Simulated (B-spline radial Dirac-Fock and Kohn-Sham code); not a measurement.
Calculated with a radial atomic solver, using Dirac-Fock orbitals of the configuration average with a finite nucleus.

Question: This computed X-ray form factor belongs to an atom or ion in its tabulated ground configuration. Which?

```tsv
sin θ/λ (Å⁻¹)	f₀
0.08	37.903
0.26	36.998
0.49	34.648
0.6	33.174
1.7	18.287
3.16	9.682
3.89	7.182
4.79	5.502
5.9	4.545
```

Answer: Pb⁴⁴⁺, with 38 electrons in [Kr] 4d2. f₀ tends to the number of electrons as s goes to zero, which the first rows give only roughly, and the rate of fall reflects the nuclear charge, 82.

Question: This computed X-ray form factor belongs to an atom or ion in its tabulated ground configuration. Which?

```csv
sin θ/λ (Å⁻¹),f₀
0.1,61.087
0.15,59.982
0.2,58.500
0.4,50.028
0.7,36.051
1.6,16.789
1.8,15.300
2.5,11.279
4,5.922
```

Answer: Re¹³⁺, with 62 electrons in [Kr] 4d10 4f14 5s2. f₀ tends to the number of electrons as s goes to zero, which the first rows give only roughly, and the rate of fall reflects the nuclear charge, 75.

Question: This computed X-ray form factor belongs to an atom or ion in its tabulated ground configuration. Which?

```tsv
sin θ/λ (Å⁻¹)	f₀
0.2	17.787
0.5	16.731
0.6	16.218
1.2	12.355
1.4	11.069
2	8.067
2.5	6.605
4	4.444
5	3.287
```

Answer: Ba³⁸⁺, with 18 electrons in [Ne] 3s2 3p6. f₀ tends to the number of electrons as s goes to zero, which the first rows give only roughly, and the rate of fall reflects the nuclear charge, 56.

Question: This computed X-ray form factor belongs to an atom or ion in its tabulated ground configuration. Which?

```csv
sin θ/λ (Å⁻¹),f₀
0.1,23.958
0.2,23.833
0.45,23.169
0.5,22.980
0.8,21.507
2.5,10.280
3.5,6.827
5,4.864
6,4.042
```

Answer: Re⁵¹⁺, with 24 electrons in [Ar] 3d6. f₀ tends to the number of electrons as s goes to zero, which the first rows give only roughly, and the rate of fall reflects the nuclear charge, 75.

Question: This computed X-ray form factor belongs to an atom or ion in its tabulated ground configuration. Which?

```csv
sin θ/λ (Å⁻¹),f₀
0.3,59.304
0.4,57.337
0.6,52.273
0.7,49.372
1,40.302
1.2,34.661
1.6,25.669
2.5,15.830
3,13.508
```

Answer: Fm³⁸⁺, with 62 electrons in [Kr] 4d10 4f14 5s2. f₀ tends to the number of electrons as s goes to zero, which the first rows give only roughly, and the rate of fall reflects the nuclear charge, 100.
